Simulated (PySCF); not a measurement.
Several orderings of computed values.

Species are written as SMILES; each is one conformer at its optimised geometry, gas phase, non-relativistic unless stated; the electronic structure was computed with PySCF and density fitting.

The conformers computed, where there is a choice (atom-mapped SMILES and torsion angles):
- `[CH3:1][NH:2][C@H:3]([CH3:4])[CH2:5][SiH3:6]`: C1–N2–C3–C4 -153°, N2–C3–C5–Si6 32°
- `[CH3:1][O:2][C@H:3]([CH3:4])[C:5](=[O:6])[O:7][CH:8]([CH3:9])[CH3:10]`: C1–O2–C3–C4 -171°, O2–C3–C5–O6 8°, C3–C5–O7–C8 -177°, C5–O7–C8–C9 81°
- `[CH3:1][CH:2]([CH3:3])[S@@:4](=[O:5])[O-:6]`: C1–C2–S4–O5 -60°
- `[CH2:1]=[CH:2][SiH2:3][C@:4]([CH3:5])([Cl:6])[C:7]([F:8])([F:9])[F:10]`: C1–C2–Si3–C4 -146°, C2–Si3–C4–C5 58°, Si3–C4–C7–F8 178°
- `[CH3:1][CH:2]([CH3:3])[C@H:4]1[CH2:5][O:6][C:7](=[O:8])[C:9](=[O:10])[O:11]1`: C1–C2–C4–C5 -55°
- `[CH3:1][O:2][CH2:3][CH:4]=[C:5]1[CH2:6][CH:7]([CH3:8])[CH2:9]1`: C1–O2–C3–C4 69°, O2–C3–C4–C5 -116°

The conformers of `C[C@@H](OC=O)C(=O)OC1CC1`, `C=CCOC(=O)C(=O)OCC`, `C[Si@H]1CC[P@H](=O)CC1` and `CC(=O)C1CCCCC1` aren't listed.

Task: Rank by HOMO energy, lowest first (PBE0/pcSseg-1 at GFN2-xTB geometries).
A. `CO[C@H](C)C(=O)OC(C)C`
B. `C[C@@H](OC=O)C(=O)OC1CC1`
C. `CN[C@H](C)C[SiH3]`
D. `C=CCOC(=O)C(=O)OCC`

Result: B (-8.02 eV), D (-7.72 eV), A (-7.31 eV), C (-6.78 eV).

Task: By how much do the two ends of that ranking differ?

Result: By 1.24 eV, between `CN[C@H](C)C[SiH3]` and `C[C@@H](OC=O)C(=O)OC1CC1`.

Task: Rank by smallest rotational constant, lowest first (GFN2-xTB).
A. `CC(C)[S@@](=O)[O-]`
B. `C(C)(OC([C@@H](C)OC)=O)C`
C. `CN[C@@H](C[SiH3])C`
D. `C=C[SiH2][C@](C)(Cl)C(F)(F)F`
E. `ClC1=NC=CC=N1`

Result: D (0.594 GHz), B (0.665 GHz), E (1.352 GHz), C (1.650 GHz), A (2.061 GHz).

Task: By how much do the two ends of that ranking differ?

Result: By 1.467 GHz, between `CC(C)[S@@](=O)[O-]` and `C=C[SiH2][C@](C)(Cl)C(F)(F)F`.

Task: Rank by dipole moment, lowest first (PBE0/pcSseg-1 at GFN2-xTB geometries).
A. `ClC1=NC=CC=N1`
B. `CC(C)[C@H]1COC(=O)C(=O)O1`
C. `C=C[SiH2][C@](C)(Cl)C(F)(F)F`
D. `COCC=C1CC(C)C1`

Result: D (2.05 D), C (3.20 D), A (3.73 D), B (6.79 D).

Task: Give the two extremes of that set in atomic units.

Result: `COCC=C1CC(C)C1`: 0.81 au; `CC(C)[C@H]1COC(=O)C(=O)O1`: 2.67 au.

Task: Rank by HOMO–LUMO gap, highest first (PBE0/pcSseg-1 at GFN2-xTB geometries).
A. `CC(=O)C1CCCCC1`
B. `C[C@H](C[SiH3])NC`
C. `C[Si@H]1CC[P@H](=O)CC1`
D. `COCC=C1CC(C)C1`
E. `C=CCOC(=O)C(=O)OCC`
F. `CO[C@H](C)C(=O)OC(C)C`

Result: C (8.16 eV), B (7.92 eV), F (7.60 eV), D (7.13 eV), A (6.72 eV), E (6.27 eV).

Task: By how much do the two ends of that ranking differ?

Result: By 1.89 eV, between `C[Si@H]1CC[P@H](=O)CC1` and `C=CCOC(=O)C(=O)OCC`.

Cost: 11 timed runs behind this (PBE0/pcSseg-1 NMR shielding; inputs of 10 to 24 atoms) took 11 s to 2.7 min of wall time each (median 51 s), on one thread of various AMD EPYC and Arm Neoverse processors (where recorded). Some hosts were shared with other jobs.
